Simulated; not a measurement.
Species: Lr. Configuration: [Rn] 5f13 6d0.5 7s2 7p1.5 (fractional occupations, a model configuration). Method: Dirac Kohn-Sham, PBEsol, spin-unpolarised, spherical densities, point nucleus; open shells fill j = l - 1/2 first; computed with a radial shooting solver on a logarithmic mesh with Libxc functionals.

Normalised radial functions P(r) = r R(r) (large component), r in bohr:

```
   r/bohr * 5f7/2, o 7s1/2 (the largest magnitude, 1.1, reaches the edge; | marks zero, & curves that meet)
0.0008021                             *o
0.0009489                             *o
 0.001122                             *o
 0.001328                             *o
 0.001558                             *o
 0.001843                             *o
  0.00218                             *o
 0.002579                             *o
 0.003027                             *o
 0.003581                             *o
 0.004236                             *o
 0.005011                             *o
  0.00588                             *o
 0.006956                             *o
 0.008228                             *o
 0.009733                             *o
  0.01142                             &
  0.01351                             &
  0.01598                            o*
  0.01891                            o*
  0.02237                           o *
  0.02625                           o *
  0.03105                           o *
  0.03673                           o |*
  0.04345                            o|*
  0.05099                             o*
  0.06031                             |o*
  0.07135                             | o*
   0.0844                             |  o *
  0.09904                             | o    *
   0.1172                             |o       *
   0.1386                             o           *
   0.1639                           o |             *
   0.1924                          o  |              *
   0.2276                          o  |             *
   0.2692                            o|         *
   0.3185                             |o   *
   0.3737                          *  |   o
   0.4421                  *          |    o
    0.523          *                  |  o
   0.6186    *                        o
   0.7318  *                     o    |
   0.8588  *                   o      |
    1.016     *                o      |
    1.202          *              o   |
    1.422              *              |o
    1.668                  *          |      o
    1.973                      *      |           o
    2.334                         *   |              o
    2.762                          *  |               o
    3.241                            *|              o
    3.834                            *|           o
    4.535                             *        o
    5.364                             *     o
    6.295                             *  o
    7.447                             *o
    8.809                             *o
    10.42                             &
    12.23                             &
    14.47                             &
    17.11                             &
```

5f7/2: eigenvalue -18.266 eV, 1 radial node at r = 0.353 bohr, <r> = 0.980 bohr, 90 % of the charge inside 1.54 bohr. 7s1/2: eigenvalue -7.256 eV, 6 radial nodes at r = 0.0123, 0.0523, 0.135, 0.293, 0.608, 1.38 bohr, <r> = 3.17 bohr, 90 % of the charge inside 4.63 bohr.

Timing: the calculation behind this took 0.28 s on one thread (processor not recorded).
